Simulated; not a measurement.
The input (input.yaml):

```yaml
crystal:
  periodic: [false, false, false]
  atoms:
    - { symbol: Si, position_ang: [-0.654257, 0.47807, -0.226948] }
    - { symbol: B, position_ang: [0.763215, -0.683081, 0.561662] }
    - { symbol: I, position_ang: [2.022155, -1.725068, -0.75636] }
    - { symbol: H, position_ang: [-1.991562, -0.344963, -0.08502] }
    - { symbol: H, position_ang: [-0.456507, 0.752552, -1.697884] }
    - { symbol: H, position_ang: [-0.861283, 1.783965, 0.457686] }
    - { symbol: H, position_ang: [1.026015, -0.967468, 1.775503] }
basis:
  gaussian: { orbitals: def2-SVP }
hamiltonian:
  xc: pbe
  dispersion: d4
md:
  timestep: 1.0
  n_steps: 150
  ensemble: nvt_langevin
  temperature: 500.0
  initial_velocities: maxwell_boltzmann
  seed: 567308
  friction: 0.05
```

Run as:

```bash
$ dft run input.yaml --threads 1 --pin off --max-ram 2048MiB --backend cpu --events-out ev --progress --plain --runs-dir out
```

Hardware: 1 thread of Arm Neoverse V1 (shared host).

Problem. Roughly how long does this run take, and how much memory?

Solution. 5.4 min, with a peak of 0.15 GiB, for 151 ionic steps.
